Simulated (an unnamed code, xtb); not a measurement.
Species: P2H, charge 1, multiplicity 1. It need not be the lowest isomer of its formula. SMILES: P#[PH+]

Atoms: P1, P2, H3. Bonds: P1-P2, P2-H3.

Optimised bond lengths (Å) and angles (degrees) at several levels: GFN1-xTB with xtb; HF/def2-TZVP with the unnamed code; PBE/def2-TZVP with the unnamed code; r2SCAN/def2-TZVP with the unnamed code; B3LYP-D3(BJ)/def2-TZVP with the unnamed code; wB97X-V/def2-TZVP with the unnamed code; MP2/def2-TZVP with the unnamed code. Every optimisation started from a linear geometry, where symmetry leaves no bending force. The bond lengths are therefore those of the linear form, and the straight angle does not show that this form is a minimum at any of these levels.

```
coordinate  GFN1-xTB  HF/def2-TZVP  PBE/def2-TZVP  r2SCAN/def2-TZVP  B3LYP-D3(BJ)/def2-TZVP  wB97X-V/def2-TZVP  MP2/def2-TZVP
----------  --------  ------------  -------------  ----------------  ----------------------  -----------------  -------------
P1-P2          1.904         1.829          1.888             1.873                   1.872              1.847          1.906
P2-H3          1.399         1.396          1.431             1.420                   1.415              1.411          1.413
P1-P2-H3       180.0         180.0          180.0             180.0                   180.0              180.0          180.0
```
